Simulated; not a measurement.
Program: an electronic-structure code. Geometries: PBE0-D4/def2-TZVP. ΔE: electronic, gas phase. CBS: MP2 limit from def2 TZ/QZ plus the TZ coupled-cluster correction, frozen cores. This one scheme is used for every species. DFT in def2-TZVPP. HSE06 is defined as in plane-wave codes. def2 core potentials past Kr. For In outer-core shells are correlated without core-valence functions, which leaves a few kJ/mol of doubt a bond. One conformer a species, not always the lowest.

Consider the formal exchange of groups at a C–In bond: `NC#C[CH2][InH2]` + SiH₄ → `NC#CC[SiH3]` + `[InH3]`.

`NC#C[CH2][InH2]`:

```xyz
11

N    -1.749   -0.225   -1.671
C    -0.595   -0.126   -0.989
C     0.554   -0.141   -0.572
C     1.728   -0.097    0.244
In    0.234    0.180    1.851
H    -1.676   -0.119   -2.672
H    -2.536    0.273   -1.286
H     2.273   -1.036    0.319
H     2.387    0.751    0.068
H    -0.354   -1.259    2.576
H    -0.265    1.799    2.132
```

SiH₄:

Cartesian coordinates in Å:
```
Si 0.000 0.000 0.000
H -1.053 -1.018 0.245
H 0.699 -0.308 -1.273
H 0.977 -0.019 1.118
H -0.623 1.345 -0.090
```

`NC#CC[SiH3]`:

```xyz
12

N     0.574    1.448    2.515
C     0.030    0.880    1.422
C    -0.479    0.326    0.481
C    -1.023   -0.363   -0.668
Si    0.373   -1.174   -1.647
H     1.550    1.689    2.431
H     0.034    2.198    2.921
H    -1.557    0.319   -1.339
H    -1.731   -1.146   -0.374
H     1.088   -2.158   -0.795
H    -0.190   -1.879   -2.833
H     1.332   -0.140   -2.113
```

`[InH3]`:

```xyz
4

In    0.000    0.000    0.000
H     0.557    1.631   -0.031
H     0.969   -1.255   -0.676
H    -1.527   -0.376    0.707
```

(1) Is it downhill or uphill in electronic energy at CCSD(T)/CBS, and by how much? (An estimate is asked.)

(2) What do these levels give: BLYP-D4, HSE06, BHLYP, CAM-B3LYP, CCSD/def2-SVP, CCSD(T)/def2-SVP? (An estimate is asked.)

(3) What do rigid-rotor, harmonic-oscillator terms from PBE0-D4/def2-TZVP frequencies (298.15 K, 1 bar) make of the CCSD(T)/CBS value? (An estimate is asked.)

Largest T1 diagnostic among the species: 0.014.

Results:

(1) The calculation gave: Uphill: ΔE = +7.4 kJ/mol.

(2) Computed: BLYP-D4 0.2, HSE06 -3.2, BHLYP -13.1, CAM-B3LYP -11.9, CCSD/def2-SVP -10.6, CCSD(T)/def2-SVP -5.7 kJ/mol.

(3) Computed: ΔZPE = -1.4 kJ/mol, ΔH = +5.4 kJ/mol, ΔS = 3 J/(mol·K), ΔG = +4.5 kJ/mol. Modes under 50 cm⁻¹ make the entropy rough.

From PBE to PBE0 (25 % exact exchange), in def2-TZVPP and without D4, ΔE moves by −6.0 kJ/mol. At CCSD(T), def2-SVP lies −13.0 kJ/mol from the extrapolated value and def2-TZVPP −5.4 kJ/mol. In def2-TZVPP, CCSD(T) changes the Hartree–Fock value by +28.6 kJ/mol (the triples alone add +6.3 kJ/mol) and MP2 changes it by +35.8 kJ/mol.

Wall-clock times of runs on species here (4 to 12 atoms): BLYP-D4/def2-TZVPP single point (4 runs), 0.5 to 2.8 s each; PBE0-D4/def2-TZVPP single point (4 runs), 0.45 to 3.7 s each; CCSD(T)/def2-SVP single point (4 runs), 0.15 to 10 s each; PBE0-D4/def2-TZVP relaxation (4 runs), 2 s to 2.6 min each; CCSD(T)/def2-TZVPP single point (4 runs), 1 s to 4.8 min each; PBE0-D4/def2-TZVP vibrational analysis (4 runs), 9 s to 3.5 min each. They ran on 2 to 4 threads of AMD EPYC 7B13 or Arm Neoverse V1 (where recorded). Some hosts were shared with other jobs. The program was a development build.
